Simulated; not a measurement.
Numerical settings for the rutherfordium ion Rf3+, [Rn] 5f14 7s1. Calculated with a radial shooting solver on a logarithmic mesh with Libxc functionals: scalar-relativistic Kohn-Sham, BLYP, spin-polarised, spherical densities, point nucleus; open shells are filled with parallel spins first (spin-orbit coupling, left out, can overturn this in heavy ions). The defaults (mesh step 0.008 in ln r, mesh end at 40 bohr or more with all orbitals vanishing there, Anderson mixing 0.5 over 9 steps, residual threshold near 1e-9 with the energy settled to 1e-9 hartree or 1e-11 of itself, here a cap of 90 iterations) give E = -38524.722 hartree and 7s at -28.564 eV in 16 iterations. Run on one thread of a shared host, so times are rough (Arm Neoverse N1): 0.54 s of CPU time, 0.54 s wall, 16 iterations on 2585 mesh points. Changes against that run (0 stands for a change within the tolerance of the run):

setting	iterations	converged	E (mhartree)	e(7s) (meV)	CPU (s)
mesh step in ln r 0.005	16	yes	0	0	0.84
mesh step in ln r 0.012	16	yes	0	0	0.38
mesh step in ln r 0.02	16	yes	+0.00305	0	0.24
mesh end (bohr) 20	16	yes	0	0	0.53
mesh end (bohr) 2	14	level above zero	+1.14e+04	+1.39e+05	0.64
residual threshold 0.01	11	yes	0	+0.159	0.43
residual threshold 0.001	11	yes	0	+0.159	0.43
mixing 0.2	19	yes	0	0	0.63
linear mixing, mixing 0.8	90	no	+4.87e+04	+3.89e+03	4.4
linear mixing, mixing 0.5	31	yes	0	0	0.85
mixing history 3	18	yes	0	0	0.57
iteration cap 3	3	no	-740	-1.66e+03	0.14

Settled on a wrong energy, with an occupied level pushed above zero by the early mesh end: mesh end (bohr) 2 (+11.4 hartree). Apart from these: no run marked as converged misses the energy by more than 1 mhartree. A mesh that ends early acts as a hard wall.
